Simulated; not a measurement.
A first, cheap relaxation of `B1[CH2][GeH2][O]1`.

```yaml
crystal:
  periodic: [false, false, false]
  atoms:
    - {symbol: B, position_ang: [-0.358500, -0.155000, 1.386800]}
    - {symbol: C, position_ang: [0.654600, -0.465100, 0.215500]}
    - {symbol: Ge, position_ang: [-0.249000, 0.567400, -1.083300]}
    - {symbol: O, position_ang: [-1.007200, 0.883700, 0.450700]}
    - {symbol: H, position_ang: [-0.864400, -0.857800, 2.154400]}
    - {symbol: H, position_ang: [0.655500, -1.526100, -0.040400]}
    - {symbol: H, position_ang: [1.694700, -0.062600, 0.452900]}
    - {symbol: H, position_ang: [-1.035100, -0.250600, -2.062200]}
    - {symbol: H, position_ang: [0.597900, 1.819900, -1.491500]}
basis:
  gaussian: {orbitals: def2-SVP}
hamiltonian: {xc: pbe, dispersion: d4}
relax: {f_tol: 0.03, max_steps: 200}
```

```sh
$ dft run in.yaml --threads 2 --pin off --events-out ev --progress --plain --max-ram 4352MiB
```

Shortened log:

```
Functional definition: PBE
mean field -60335.43688963 eV, -2217.2864088658 hartree, gradient 1.1e-5 eV, S^2 0.000000; 0 other end points of the search recorded, 0 dependent functions left out
relax step   1: F+E_penalty+E_count = -60335.61010376 eV  Δ(F+E_penalty+E_count) = +0.000e0 eV  max|allowed force component| = 6.713e0 eV/Å  Δτ_max = 0.0000 Å  (29 SCF iters, accepted)
mean field -60337.14362002 eV, -2217.3491300508 hartree, gradient 1.9e-5 eV, S^2 0.000000; 0 other end points of the search recorded, 0 dependent functions left out
relax step   2: F+E_penalty+E_count = -60337.31550597 eV  Δ(F+E_penalty+E_count) = -1.705e0 eV  max|allowed force component| = 2.524e0 eV/Å  Δτ_max = 0.1977 Å  (34 SCF iters, accepted)
mean field -60337.46954959 eV, -2217.3611077415 hartree, gradient 2.2e-5 eV, S^2 0.000000; 0 other end points of the search recorded, 0 dependent functions left out
relax step   3: F+E_penalty+E_count = -60337.64013572 eV  Δ(F+E_penalty+E_count) = -3.246e-1 eV  max|allowed force component| = 1.186e0 eV/Å  Δτ_max = 0.1318 Å  (35 SCF iters, accepted)
mean field -60337.53138780 eV, -2217.3633802541 hartree, gradient 1.6e-5 eV, S^2 0.000000; 0 other end points of the search recorded, 0 dependent functions left out
relax step   4: F+E_penalty+E_count = -60337.70111333 eV  Δ(F+E_penalty+E_count) = -6.098e-2 eV  max|allowed force component| = 8.212e-1 eV/Å  Δτ_max = 0.1997 Å  (30 SCF iters, accepted)
mean field -60337.48985258 eV, -2217.3618538629 hartree, gradient 2.1e-5 eV, S^2 0.000000; 0 other end points of the search recorded, 0 dependent functions left out
relax step   5: F+E_penalty+E_count = -60337.65971324 eV  Δ(F+E_penalty+E_count) = +4.140e-2 eV  max|allowed force component| = 8.109e-1 eV/Å  Δτ_max = 0.2000 Å  (35 SCF iters, rejected (line search))
mean field -60337.57743648 eV, -2217.3650725119 hartree, gradient 2.7e-5 eV, S^2 0.000000; 0 other end points of the search recorded, 0 dependent functions left out
relax step   6: F+E_penalty+E_count = -60337.74753530 eV  Δ(F+E_penalty+E_count) = -4.642e-2 eV  max|allowed force component| = 3.525e-1 eV/Å  Δτ_max = 0.0913 Å  (29 SCF iters, accepted)
mean field -60337.58128452 eV, -2217.3652139247 hartree, gradient 2.3e-5 eV, S^2 0.000000; 0 other end points of the search recorded, 0 dependent functions left out
relax step   7: F+E_penalty+E_count = -60337.75125507 eV  Δ(F+E_penalty+E_count) = -3.720e-3 eV  max|allowed force component| = 9.253e-2 eV/Å  Δτ_max = 0.0218 Å  (30 SCF iters, accepted)
mean field -60337.58123609 eV, -2217.3652121449 hartree, gradient 2.3e-5 eV, S^2 0.000000; 0 other end points of the search recorded, 0 dependent functions left out
relax step   8: F+E_penalty+E_count = -60337.75132000 eV  Δ(F+E_penalty+E_count) = -6.492e-5 eV  max|allowed force component| = 1.335e-1 eV/Å  Δτ_max = 0.0243 Å  (29 SCF iters, accepted)
mean field -60337.58234132 eV, -2217.3652527613 hartree, gradient 2.4e-5 eV, S^2 0.000000; 0 other end points of the search recorded, 0 dependent functions left out
relax step   9: F+E_penalty+E_count = -60337.75239970 eV  Δ(F+E_penalty+E_count) = -1.080e-3 eV  max|allowed force component| = 5.263e-2 eV/Å  Δτ_max = 0.0196 Å  (30 SCF iters, accepted)
mean field -60337.58257111 eV, -2217.3652612060 hartree, gradient 9.8e-6 eV, S^2 0.000000; 0 other end points of the search recorded, 0 dependent functions left out
relax step  10: F+E_penalty+E_count = -60337.75262528 eV  Δ(F+E_penalty+E_count) = -2.256e-4 eV  max|allowed force component| = 5.310e-3 eV/Å  Δτ_max = 0.0037 Å  (24 SCF iters, accepted)
mean field -60337.58257111 eV, -2217.3652612060 hartree, gradient 9.8e-6 eV, S^2 0.000000; 1 other end points of the search recorded, 0 dependent functions left out
Total energy: -60337.75266225 eV, -2217.3715119401 hartree
Atom 0 at    -0.465131    -0.151340     1.172862 Å, force     0.000120     0.001980    -0.004455 eV/Å
Atom 1 at     0.753725    -0.616956     0.226070 Å, force    -0.002391     0.001822    -0.000330 eV/Å
Atom 2 at    -0.173693     0.552579    -1.058553 Å, force     0.002369    -0.001923     0.000104 eV/Å
Atom 3 at    -1.273426     0.700248     0.467017 Å, force    -0.001921     0.000053     0.002653 eV/Å
Atom 4 at    -0.715006    -0.447958     2.330362 Å, force    -0.000509    -0.001773     0.005310 eV/Å
Atom 5 at     0.791217    -1.693263    -0.036376 Å, force     0.000751    -0.000193    -0.000527 eV/Å
Atom 6 at     1.768236    -0.292557     0.533099 Å, force     0.000739    -0.000395    -0.000638 eV/Å
Atom 7 at    -0.995673    -0.046983    -2.231420 Å, force    -0.000478    -0.001042    -0.001669 eV/Å
Atom 8 at     0.398252     1.950030    -1.420160 Å, force     0.001320     0.001470    -0.000448 eV/Å
Dipole moment:     0.345012    -0.089149    -0.373004 e Å
```

Hardware: 2 threads of an Arm Neoverse V1 on a shared host. Wall time 22 s, peak host memory 0.15 GiB.
